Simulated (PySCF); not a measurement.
## Circular dichroism: `C[Se]C(C)=C=CF`, C5H7FSe

Molfile (atoms numbered from 1):
```
C5H7FSe
     RDKit          3D

 14 13  0  0  0  0  0  0  0  0999 V2000
    2.2734    0.2379    0.2916 C   0  0  0  0  0  0  0  0  0  0  0  0
    1.3134   -1.3631   -0.2103 Se  0  0  0  0  0  2  0  0  0  0  0  0
   -0.4586   -0.6446   -0.2037 C   0  0  0  0  0  0  0  0  0  0  0  0
   -1.5078   -1.6301   -0.6299 C   0  0  0  0  0  0  0  0  0  0  0  0
   -0.6988    0.6009    0.1330 C   0  0  0  0  0  0  0  0  0  0  0  0
   -0.9289    1.8318    0.5120 C   0  0  0  0  0  0  0  0  0  0  0  0
   -0.9282    2.8766   -0.3273 F   0  0  0  0  0  0  0  0  0  0  0  0
    1.9671    0.5674    1.2929 H   0  0  0  0  0  0  0  0  0  0  0  0
    2.0831    1.0346   -0.4401 H   0  0  0  0  0  0  0  0  0  0  0  0
    3.3405   -0.0218    0.2945 H   0  0  0  0  0  0  0  0  0  0  0  0
   -1.3509   -1.9275   -1.6789 H   0  0  0  0  0  0  0  0  0  0  0  0
   -2.5111   -1.1947   -0.5342 H   0  0  0  0  0  0  0  0  0  0  0  0
   -1.4564   -2.5426   -0.0151 H   0  0  0  0  0  0  0  0  0  0  0  0
   -1.1495    2.1325    1.5424 H   0  0  0  0  0  0  0  0  0  0  0  0
  1  2  1  0
  2  3  1  0
  3  4  1  0
  3  5  2  0
  5  6  2  0
  6  7  1  0
  1  8  1  0
  1  9  1  0
  1 10  1  0
  4 11  1  0
  4 12  1  0
  4 13  1  0
  6 14  1  0
M  END
```

Computed, not measured: PySCF 2.14.0, TDDFT CAM-B3LYP/aug-cc-pVDZ circular dichroism and optical rotation, one conformer, gas phase. Geometry: PBE0-D3(BJ)/def2-SVP.

The calculation is non-relativistic, which matters for the atoms heavier than Zn. No stereocentre is labelled: unless the shape is locked (an allene, a helicene, a hindered biaryl), the mirror image is equally populated and a measured rotation or CD is zero.

Question: List the lowest 12 singlet excitations with oscillator and rotatory strengths.

Answer: Rotatory strengths R in 10⁻⁴⁰ esu² cm², velocity form and length form (origin at the centre of mass); f in length form.
```tsv
state	E (eV)	λ (nm)	f	R (velocity)	R (length)	main
1	4.47	277	0.0004	+2.7	+2.7	HOMO→LUMO+1 0.41, HOMO→LUMO 0.17
2	5.19	239	0.011	+73.6	+74.2	HOMO−1→LUMO+2 0.35, HOMO−1→LUMO 0.18
3	5.25	236	0.125	-55.5	-56.4	HOMO→LUMO+2 0.32, HOMO→LUMO 0.27
4	5.37	231	0.007	-11.8	-11.5	HOMO→LUMO+3 0.43, HOMO→LUMO+5 0.09
5	5.49	226	0.029	-4.5	-4.4	HOMO→LUMO+2 0.41, HOMO→LUMO 0.27
6	6.19	200	0.008	+6.5	+6.7	HOMO→LUMO+4 0.46, HOMO→LUMO+3 0.20
7	6.32	196	0.003	+6.8	+7.0	HOMO→LUMO+1 0.26, HOMO→LUMO+5 0.18
8	6.42	193	0.037	-44.4	-44.6	HOMO→LUMO+6 0.25, HOMO→LUMO+5 0.20
9	6.54	190	0.024	-0.2	-0.1	HOMO−1→LUMO 0.43, HOMO−1→LUMO+3 0.20
10	6.61	187	0.345	+61.3	+62.5	HOMO−1→LUMO+1 0.28, HOMO−1→LUMO 0.14
11	6.77	183	0.067	-27.9	-29.1	HOMO→LUMO+8 0.33, HOMO→LUMO+5 0.21
12	6.84	181	0.030	-19.2	-19.2	HOMO→LUMO+6 0.28, HOMO→LUMO+9 0.11
```

Among the states computed, the strongest CD band (largest |R|) is state 2. The largest dissymmetry factor in size, g = 4R/(D+G), with D and G the electric and magnetic dipole strengths, is +0.052 for state 2 (velocity form, f = 0.011), among bands with |R| over 0.5. The mirror image has the same energies and oscillator strengths and all R with the opposite sign.

Timing: the PySCF run behind this (14 atoms in its input) needed 2.3 min on one thread of Arm Neoverse V1, with a peak memory of 1.2 GiB. The host was shared with other jobs.
